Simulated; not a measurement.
Calculated with an electronic-structure code (gas phase, PBE0-D4/def2-TZVP geometries, no zero-point term in ΔE). CCSD(T)/CBS adds triple-zeta CCSD(T) − MP2 to the extrapolated MP2 energy (def2 sets, frozen cores). This one scheme is used for every species. Functionals use def2-TZVPP. B3LYP here is the variant with VWN-RPA as its local correlation; programs differ in this. For Ge outer-core shells are correlated without core-valence functions, which leaves a few kJ/mol of doubt a bond. Scalar relativity is left out up to krypton. One conformer a species, not always the lowest.

`C[S][GeH2][CH3]` + `[AlH2][SiH2]Cl` → `C[S][GeH]([CH3])[Cl]` + `[AlH2][SiH3]`  (redistribution)

Is it downhill or uphill in electronic energy at CCSD(T)/CBS, and by how much? (An estimate is asked.)

Computed: Uphill: ΔE = +8.6 kJ/mol.

What do these levels give: r2SCAN-D4, B3LYP-D4, r2SCAN0-D4, ωB97M-V, PBE-QIDH, revPBE, r2SCANh, BHLYP, LC-ωPBE, SCS-MP2/def2-TZVPP, CCSD(T)/def2-TZVPP, MP2/def2-QZVPP? (An estimate is asked.)

The calculation gave: r2SCAN-D4 5.7, B3LYP-D4 5.4, r2SCAN0-D4 6.3, ωB97M-V 7.4, PBE-QIDH 6.4, revPBE 6.7, r2SCANh 6.5, BHLYP 7.5, LC-ωPBE 9.4, SCS-MP2/def2-TZVPP 5.1, CCSD(T)/def2-TZVPP 3.9, MP2/def2-QZVPP 8.2 kJ/mol.

Largest T1 diagnostic among the species: 0.012.

Leaving LDA and LC-ωPBE aside and taking each functional with its dispersion term where it has one, the values, not all of them listed here, spread over 2.8 kJ/mol, from BLYP-D4 to ωB97M-V. At CCSD(T), def2-SVP lies −9.5 kJ/mol from the extrapolated value and def2-TZVPP −4.7 kJ/mol.

Wall times of runs on species here (7 to 12 atoms): BLYP-D4/def2-TZVPP single point (4 runs), 0.95 to 2.8 s each on 2 to 4 threads, plus one NVIDIA H100 GPU for one of the runs; CCSD(T)/def2-QZVPP single point (2 runs), 3.9 s to 5.9 min each on one NVIDIA H100 GPU, with 2 to 3 threads. They ran on AMD EPYC 9R45 or Arm Neoverse V1 (where recorded). Some hosts and some GPUs were shared, and the program was a development build.
